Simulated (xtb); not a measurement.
C2H9FSi2, SMILES C[Si@@H](F)C[SiH3]. All values are semi-empirical tight-binding results from xtb (GFN2-xTB unless named), good for trends rather than for accurate numbers. Coordinates come from a GFN2-xTB optimisation. The structure was generated by enumeration; whether it is a known compound was not checked. One conformer was computed; it need not be the lowest.

Optimised geometry:

Bond lengths (Å): C1–Si2 1.894, C1–H6 1.085, C1–H7 1.086, C1–H8 1.087, Si2–F3 1.621, Si2–C4 1.893, Si2–H9 1.459, C4–Si5 1.902, C4–H10 1.091, C4–H11 1.090, Si5–H12 1.468, Si5–H13 1.461, Si5–H14 1.465. Bond angles (°): Si2–C1–H6 111.7, Si2–C1–H7 110.8, Si2–C1–H8 111.4, H6–C1–H7 107.6, H6–C1–H8 107.6, H7–C1–H8 107.4, C1–Si2–F3 106.5, C1–Si2–C4 112.7, C1–Si2–H9 112.6, F3–Si2–C4 107.1, F3–Si2–H9 103.5, C4–Si2–H9 113.6, Si2–C4–Si5 114.9, Si2–C4–H10 109.1, Si2–C4–H11 109.2, Si5–C4–H10 108.4, Si5–C4–H11 108.9, H10–C4–H11 106.0, C4–Si5–H12 108.5, C4–Si5–H13 110.5, C4–Si5–H14 109.2, H12–Si5–H13 109.4, H12–Si5–H14 109.1, H13–Si5–H14 110.2.

Q: Estimate the properties. (Estimate from the structure and the level; the computed values follow.)

A: 
```json
{
  "orbital_gap": "5.73 eV",
  "dipole_moment": "2.04 D",
  "zero_point_energy": "61.7 kcal/mol",
  "G − E(el) at 298.15 K (modified RRHO)": "40.4 kcal/mol",
  "static polarisability (D4 model)": "85.0 bohr³",
  "solvation energy, GFN2-xTB/ALPB(water)": "-0.1 kcal/mol",
  "solvation energy, GFN2-xTB/ALPB(toluene)": "-2.0 kcal/mol"
}
```

Computed atomic charges and the Wiberg bond orders between heavy atoms:
charges (e) C1 -0.20, Si2 0.55, F3 -0.29, C4 -0.26, Si5 0.45, H6 0.03, H7 0.03, H8 0.04, H9 -0.08, H10 0.03, H11 0.02, H12 -0.11, H13 -0.10, H14 -0.11. Bond orders C1–Si2 0.90, Si2–F3 1.06, Si2–C4 0.91, C4–Si5 0.91.
